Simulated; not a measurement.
Reactions of C₃H₆OS, SMILES `CCC(=O)S`.

Program: an electronic-structure code. Geometries: PBE0-D4/def2-TZVP. ΔE: electronic, gas phase. CCSD(T)/CBS adds triple-zeta CCSD(T) − MP2 to the extrapolated MP2 energy (def2 sets, frozen cores). This one scheme is used for every species. Functionals use def2-TZVPP. B3LYP here is the variant with VWN-RPA as its local correlation; programs differ in this. For Se outer-core shells are correlated without core-valence functions, which leaves a few kJ/mol of doubt a bond. Scalar relativity is left out up to krypton. Each species was taken in one conformer, which may not be the lowest.

```tsv
reaction	CCSD(T)/CBS(def2) (kcal/mol)
`CCC(=O)S` + `CNC` → `CCC(=O)N(C)C` + H₂S	-10.3
`CCC(=O)S` + H₂ → `CCC=O` + H₂S	-3.6
`CCC(=O)S` + H₂Se → `O=C(S)[SeH]` + `CC`	?
`CCC(=O)S` + `O=C[SeH]` → `O=C[Se]C(=O)S` + `CC`	5.3
```

**Question.** Fill in the missing values. (An estimate is asked.)

**Answer.** The calculation gave: `CCC(=O)S` + H₂Se → `O=C(S)[SeH]` + `CC`: +3.8 kcal/mol.

Largest T1 diagnostic: 0.017, for `O=C[Se]C(=O)S`.

Wall times of runs on species here: PBE0-D4/def2-TZVP vibrational analysis (9 runs), 0.15 s to 3.6 min each. They ran on 2 to 4 threads of various AMD EPYC, Arm Neoverse and Intel Xeon processors (where recorded). Some shared hosts; development build.
